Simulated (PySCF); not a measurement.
Someone meant to run PySCF with M062X/def2-SVP on F$_{2}$Sn, charge -1, doublet, at a GFN2-xTB geometry (such geometries of metal compounds can be far from the true shape) (a state made from the parent by changing its charge; the spin is typed, not shown lowest) (core potentials on Sn).

Here is a job for PySCF.
```python
from pyscf import gto, scf, dft

mol = gto.Mole()
mol.atom = '''
Sn    0.01391959   -0.00751882    0.33026563
F     0,87048971    1.67444647   -0.91807744
F    -0.94782076   -1.63267523   -0.91673164
'''
mol.basis = 'def2-svp'
mol.ecp = {'Sn': 'def2-svp'}
mol.charge = -1
mol.spin = 1
mol.verbose = 3
mol.build()

mf = dft.UKS(mol)
mf.xc = 'm062x'
mf.kernel()
```

It wrote (shortened):

```
SCF not converged.
SCF energy = -413.551761510281 after 50 cycles  <S^2> = 1.7608281  2S+1 = 2.8360734
```

### Question
What went wrong, and how is it mended?

### Answer
A coordinate of atom 2 has a decimal comma. The run doesn't converge: `SCF not converged.`. Mend: use a decimal point.
```diff
-F     0,87048971    1.67444647   -0.91807744
+    F     0.87048971    1.67444647   -0.91807744
```
The mended run converges to -413.75734 Eh.
